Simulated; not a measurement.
The gradient vanishes at this geometry of C2H5S (charge +1) (point group Cs).

```xyz
8

C      0.1968    -0.2882     0.2653
S     -1.2984     0.4275    -0.3966
C      1.3516     0.2039    -0.1817
H      0.0732    -1.0866     0.9971
H     -2.0120    -0.6965    -0.7114
H     -2.0183     0.6394     0.7473
H      1.4175     1.0072    -0.9183
H      2.2898    -0.2067     0.1985
```
Charge +1, spin multiplicity 1.

### Question
Minimum or saddle, according to PBE/def2-TZVP, restricted?

### Answer
Minimum. Vibrational wavenumbers (cm⁻¹): 189, 340, 531, 656, 804, 883, 943, 1005, 1006, 1169, 1241, 1379 (the lowest ones). Another start of this set ends 14.2 kcal/mol lower at this level ([H]/[S+]=C/C; Cs).
